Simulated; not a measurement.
Species: Bk77+. Configuration: [Ne] 3s1.75 3p6 3d2 4d0.25 (fractional occupations, a model configuration).

Calculated with a radial shooting solver on a logarithmic mesh with Libxc functionals: scalar-relativistic Kohn-Sham, XLYP, spin-unpolarised, spherical densities, finite nucleus; Fermi nuclear charge, rms radius 5.82 fm (estimated from 0.836 A^(1/3) + 0.57 fm).

Energy parts (hartree):
part                       energy
total                 -24802.2806
kinetic                31073.7331
electron-nucleus      -57999.1188
Hartree                 2395.6937
exchange-correlation    -272.5887

Orbitals (lengths in bohr, moments of r in powers of bohr):
[
 {"orbital": "1s", "occ.": "2", "eigenvalue (hartree)": "-5098.860", "<1/r>": "135.3"},
 {"orbital": "2s", "occ.": "2", "eigenvalue (hartree)": "-1165.388", "<1/r>": "32.14"},
 {"orbital": "2p", "occ.": "6", "eigenvalue (hartree)": "-994.3570", "<1/r>": "26.03"},
 {"orbital": "3s", "occ.": "1.75", "eigenvalue (hartree)": "-450.7767", "<1/r>": "12.42"},
 {"orbital": "3p", "occ.": "6", "eigenvalue (hartree)": "-402.2237", "<1/r>": "10.72"},
 {"orbital": "3d", "occ.": "2", "eigenvalue (hartree)": "-369.4638", "<1/r>": "9.887"},
 {"orbital": "4s", "occ.": "0", "eigenvalue (hartree)": "-234.0843", "<1/r>": "6.349"},
 {"orbital": "4p", "occ.": "0", "eigenvalue (hartree)": "-214.9435", "<1/r>": "5.685"},
 {"orbital": "4d", "occ.": "0.25", "eigenvalue (hartree)": "-201.5746", "<1/r>": "5.335"}
]

The highest occupied level is 4d at -5485.1 eV. The configuration is held as typed, so some empty levels lie below it. The density falls to 0.001 e/bohr^3 at r = 0.58 bohr. The electron density at the nucleus is 1.044e+07 e/bohr^3 (large components only). Summed over all electrons, <r^2> = 0.2333 bohr^2, which gives a Langevin (diamagnetic) susceptibility term of -0.185 x 10^-6 cm^3/mol.

The calculation behind this took 0.06 s on one thread (processor not recorded).
